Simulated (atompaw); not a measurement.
Building the PAW (atompaw) potential for platinum (PBEsol, scalar-relativistic).

platinum (Pt), PAW, made with atompaw 4.2.0.5 (PBEsol, scalar-relativistic). Core [Xe] 4f14, reference 5d9.5 6s0.5 6p0. Waves: 6s (bound): rc 2.75 bohr; 6s channel at 0.05 Ry: rc 2.10 bohr; 6p (bound, empty): rc 2.75 bohr; 6p channel at 1.25 Ry: rc 2.75 bohr; 5d (bound): rc 2.75 bohr; 5d channel at 1.45 Ry: rc 2.75 bohr; 5f channel at 0.15 Ry: rc 2.40 bohr. Local part: troulliermartins scheme with l = 4 at 0 Ry, radius 2.10 bohr. Core correction: smooth core density matched at 2.35 bohr. Augmentation charge: sinc compensation charge, radius 2.75 bohr; PAW radius 2.75 bohr; waves and projectors: custom polynom2 7 10 vanderbiltortho.

All-electron outer shells of the reference configuration (PBEsol, scalar-relativistic, ld1.x):

```csv
shell,level (eV),outermost node (bohr),outermost maximum (bohr)
4f,-68.84,–,0.38
5p,-54.85,0.53,0.98
6s,-5.29,1.14,2.41
5d,-5.29,0.57,1.28
6p,-0.62,1.37,3.74
```

Q: Does this generation succeed?

A: No. atompaw 4.2.0.5 stopped with "atompaw: The overlap operator has at least one negative eigenvalue!": the overlap operator built from these waves and projectors is not positive definite.

Timing: the atompaw run behind this lasted 12 s of wall time on one thread (processor not recorded).
